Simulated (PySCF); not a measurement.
Intended: C₂H₉ClN₂Si, singlet, at a GFN2-xTB geometry, CASSCF(10,8)/STO-3G in PySCF.

Input for PySCF:
```python
from pyscf import gto, scf, mcscf
import numpy

mol = gto.M(
    atom='''
C     1.675828   -1.477372   -1.141775
C     0.883215   -0.212280   -1.453401
Si   -0.403562    0.211305   -0.122761
N    -1.506754   -1.094898    0.068353
N    -1.180224    1.676187   -0.615761
Cl    0.479653    0.371225    1.711035
H     1.007486   -2.328386   -1.038547
H     2.225095   -1.363895   -0.210197
H     2.389460   -1.692301   -1.935636
H     0.377263   -0.334355   -2.410883
H     1.578680    0.619088   -1.577156
H    -2.092837   -1.358513   -0.704907
H    -1.989340   -1.223142    0.942080
H    -0.624147    2.429736   -0.985455
H    -1.921314    2.051557   -0.045338
''',
    basis='sto-3g',
    charge=0,
    spin=0,
    verbose=4,
)

mf = scf.RHF(mol)
mf.kernel()
mc = mcscf.CASSCF(mf, 10, 8)
mc.fix_spin_(ss=0.0)
mc.kernel()
occ = numpy.linalg.eigvalsh(mc.fcisolver.make_rdm1(mc.ci, mc.ncas, mc.nelecas))[::-1]
ss = mc.fcisolver.spin_square(mc.ci, mc.ncas, mc.nelecas)[0]
print('natural occupations', occ.round(4), ' <S^2>', round(ss, 4))
```

Output, abridged:

```
PySCF version 2.14.0

[INPUT] verbose = 4
[INPUT] num. atoms = 15
[INPUT] num. electrons = 66
[INPUT] charge = 0
[INPUT] spin (= nelec alpha-beta = 2S) = 0
[INPUT] symmetry False subgroup None
[INPUT] Mole.unit = angstrom
[INPUT] Symbol           X                Y                Z      unit          X                Y                Z       unit  Magmom
[...]
nuclear repulsion = 392.974064199458
number of shells = 31
number of NR pGTOs = 141
number of NR cGTOs = 47
basis = sto-3g
ecp = {}

******** <class 'pyscf.scf.hf.RHF'> ********
method = RHF
initial guess = minao
damping factor = 0
level_shift factor = 0
DIIS = <class 'pyscf.scf.diis.CDIIS'>
diis_start_cycle = 1
diis_space = 8
diis_damp = 0
SCF conv_tol = 1e-09
SCF conv_tol_grad = None
SCF max_cycles = 50
direct_scf = True
direct_scf_tol = 1e-13
Set gradient conv threshold to 3.16228e-05
Initial guess from minao.
init E= -928.224699263536
[...]
cycle= 1 E= -927.765790610185  delta_E= 0.459  |g|= 0.43  |ddm|= 4.55
[...]
cycle= 2 E= -927.834759581015  delta_E= -0.069  |g|= 0.0957  |ddm|= 0.77
[...]
cycle= 3 E= -927.838666407491  delta_E= -0.00391  |g|= 0.0234  |ddm|= 0.188
[...]
cycle= 4 E= -927.839009972487  delta_E= -0.000344  |g|= 0.00352  |ddm|= 0.0688
[...]
cycle= 5 E= -927.839019504666  delta_E= -9.53e-06  |g|= 0.00105  |ddm|= 0.0117
[...]
cycle= 6 E= -927.839020342298  delta_E= -8.38e-07  |g|= 0.000251  |ddm|= 0.00368
[...]
cycle= 7 E= -927.839020397149  delta_E= -5.49e-08  |g|= 4.37e-05  |ddm|= 0.00104
[...]
cycle= 8 E= -927.839020398756  delta_E= -1.61e-09  |g|= 1.01e-05  |ddm|= 0.000161
[...]
cycle= 9 E= -927.839020398843  delta_E= -8.66e-11  |g|= 2.32e-06  |ddm|= 3.49e-05
[...]
Extra cycle  E= -927.839020398844  delta_E= -1.59e-12  |g|= 9.44e-07  |ddm|= 5.17e-06
converged SCF energy = -927.839020398844

******** <class 'pyscf.mcscf.mc1step.CASSCF'> ********
CAS (4e+4e, 10o), ncore = 29, nvir = 8
max_cycle_macro = 50
max_cycle_micro = 4
conv_tol = 1e-07
conv_tol_grad = None
orbital rotation max_stepsize = 0.02
orbital rotation threshold for CI restart = 0.01
augmented hessian ah_max_cycle = 30
augmented hessian ah_conv_tol = 1e-12
augmented hessian ah_linear dependence = 1e-14
augmented hessian ah_level shift = 1e-08
augmented hessian ah_start_tol = 2.5
augmented hessian ah_start_cycle = 3
augmented hessian ah_grad_trust_region = 3
kf_trust_region = 3
kf_interval = 4
ci_response_space = 4
ci_grad_trust_region = 3
with_dep4 0
natorb = False
canonicalization = True
sorting_mo_energy = False
[...]
CASCI E = -927.845997197953  S^2 = 0.0000000
[...]
macro iter  17 (  7 JK    2 micro), CASSCF E = -927.885050658648  dE = -1.68910612e-03  S^2 = 0.0000000
               |grad[o]|=0.00625  |grad[c]|=0.0185  |ddm|=0.008  |maxRot[o]|=0.069
macro iter  18 ( 21 JK    4 micro), CASSCF E = -927.884693859892  dE =  3.56798756e-04  S^2 = 0.0000000
               |grad[o]|=0.00435  |grad[c]|=0.0165  |ddm|=0.00314  |maxRot[o]|=0.151
macro iter  19 ( 21 JK    4 micro), CASSCF E = -927.885558002077  dE = -8.64142185e-04  S^2 = 0.0000000
               |grad[o]|=0.00444  |grad[c]|=0.00415  |ddm|=0.00183  |maxRot[o]|=0.0479
macro iter  20 ( 21 JK    4 micro), CASSCF E = -927.885608246894  dE = -5.02448173e-05  S^2 = 0.0000000
               |grad[o]|=0.00311  |grad[c]|=0.0108  |ddm|=0.00209  |maxRot[o]|=0.0258
macro iter  21 (  7 JK    2 micro), CASSCF E = -927.886173557810  dE = -5.65310916e-04  S^2 = 0.0000000
               |grad[o]|=0.00299  |grad[c]|=0.0117  |ddm|=0.00349  |maxRot[o]|=0.0516
macro iter  22 ( 14 JK    4 micro), CASSCF E = -927.886288823831  dE = -1.15266021e-04  S^2 = 0.0000000
               |grad[o]|=0.00138  |grad[c]|=0.00446  |ddm|=0.000612  |maxRot[o]|=0.0257
macro iter  23 ( 14 JK    4 micro), CASSCF E = -927.886306124834  dE = -1.73010031e-05  S^2 = 0.0000000
               |grad[o]|=0.000578  |grad[c]|=0.00125  |ddm|=0.000633  |maxRot[o]|=0.0128
macro iter  24 (  8 JK    2 micro), CASSCF E = -927.886312596610  dE = -6.47177524e-06  S^2 = 0.0000000
               |grad[o]|=0.000335  |grad[c]|=0.000398  |ddm|=0.000229  |maxRot[o]|=0.0075
macro iter  25 (  3 JK    1 micro), CASSCF E = -927.886312831951  dE = -2.35340963e-07  S^2 = 0.0000000
               |grad[o]|=7.32e-05  |grad[c]|=0.00023  |ddm|=3.58e-05  |maxRot[o]|=0.00144
macro iter  26 (  1 JK    1 micro), CASSCF E = -927.886312831983  dE = -3.26281224e-11  S^2 = 0.0000000
               |grad[o]|=2.38e-05  |grad[c]|=1.09e-05  |ddm|=    0  |maxRot[o]|=    0
1-step CASSCF converged in  26 macro (439 JK  90 micro) steps
CASSCF canonicalization
Density matrix diagonal elements [1.98528347e+00 1.97811759e+00 1.98458314e+00 1.98508010e+00
 1.92716336e-02 1.71451441e-02 1.57053058e-02 1.35407444e-02
 5.58675418e-04 7.14193387e-04]
CASSCF energy = -927.886312831983
CASCI E = -927.886312831983  E(CI) = -13.0339953508678  S^2 = 0.0000000
natural occupations [1.9885e+00 1.9862e+00 1.9829e+00 1.9760e+00 2.5800e-02 1.6400e-02
 1.3000e-02 1.0300e-02 5.0000e-04 5.0000e-04]  <S^2> 0.0
```

Diagnose this run.

The numbers of orbitals and electrons are swapped; PySCF takes orbitals first. The run ends without an error, but with the wrong result: -927.88631 Eh against -927.87480 Eh for the correct input (-7.23 kcal/mol). Mend: CASSCF(mf, 8, 10).
```diff
 mf.kernel()
-mc = mcscf.CASSCF(mf, 10, 8)
+mc = mcscf.CASSCF(mf, 8, 10)
 mc.fix_spin_(ss=0.0)
```
